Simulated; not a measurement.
Values are calculated unless marked as measured or tabulated.
Np, configuration [Rn] 5f4 7s2 7d1 (not the ground configuration). Level of theory: scalar-relativistic Kohn-Sham, PBE, spin-unpolarised, spherical densities, finite nucleus; Fermi nuclear charge, rms radius 5.7436 fm (a radial shooting solver on a logarithmic mesh with Libxc functionals).

Unscreened Slater integrals over Kohn-Sham orbitals (eV).

integral,value
"F0(7d,7d)",2.1680
"F2(7d,7d)",1.1968
"F4(7d,7d)",0.80528
"F0(7d,7s)",2.7246
"G2(7d,7s)",0.089157
"F0(7d,5f)",2.8381
"F2(7d,5f)",0.18777
"F4(7d,5f)",0.072120
"G1(7d,5f)",0.066532
"G3(7d,5f)",0.054781
"G5(7d,5f)",0.042493
"F0(7d,6p)",2.8217
"F2(7d,6p)",0.25038
"G1(7d,6p)",0.15204
"G3(7d,6p)",0.10017
"F0(7s,7s)",6.6928
"F0(7s,5f)",8.3807
"G3(7s,5f)",0.60007
"F0(7s,6p)",8.1605
"G1(7s,6p)",0.82776
"F0(5f,5f)",18.039
"F2(5f,5f)",8.8248
"F4(5f,5f)",5.7031
"F6(5f,5f)",4.1643
"F0(5f,6p)",15.223
"F2(5f,6p)",6.9902
"G2(5f,6p)",4.9890
"G4(5f,6p)",3.6198
"F0(6p,6p)",13.854
"F2(6p,6p)",7.5755

Derived for the open shells (J is the average intra-shell exchange parameter used in DFT+U). 5f: F4/F2 = 0.646, F6/F2 = 0.472, J = (286 F2 + 195 F4 + 250 F6)/6435 = 0.7268 eV. 7d: Racah B = F2/49 - 5 F4/441 = 0.01530 eV, C = 35 F4/441 = 0.06391 eV, C/B = 4.18, F4/F2 = 0.673, J = (F2 + F4)/14 = 0.1430 eV.

Timing: the run behind this took 0.26 s (wall time) on one thread of Arm Neoverse N1. The host was shared with other jobs.
